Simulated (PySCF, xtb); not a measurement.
C₂H₄BFO₂, SMILES O[C@@H]1COB1F.

Geometry: PBE0-D3(BJ)/def2-SVP. The structure was generated by enumeration; whether it is a known compound was not checked. One conformer was computed; it need not be the lowest.

Calculation: IEF-PCM-M06-2X/def2-SVP run with PySCF.

The values are the electrostatic part of the solvation free energy, E(continuum) − E(gas) at the gas-phase geometry, in a cavity of scaled van der Waals radii (PySCF's table); cavitation and dispersion terms are not included. In vacuum the orbital gap is 10.18 eV. The dipole moment in vacuum is 1.19 D.

```json
[
 {"solvent": "water", "ε": "78.36", "ΔG(elec) (kcal/mol)": "-6.9", "dipole (D)": "1.44", "gap (eV)": "10.32"},
 {"solvent": "diethylether", "ε": "4.24", "ΔG(elec) (kcal/mol)": "-4.6", "dipole (D)": "1.36", "gap (eV)": "10.27"},
 {"solvent": "dichloromethane", "ε": "8.93", "ΔG(elec) (kcal/mol)": "-5.8", "dipole (D)": "1.40", "gap (eV)": "10.30"}
]
```

For comparison, GFN2-xTB/ALPB(water) (xtb, at the GFN2-xTB geometry, all terms of that model) gives -4.8 kcal/mol.
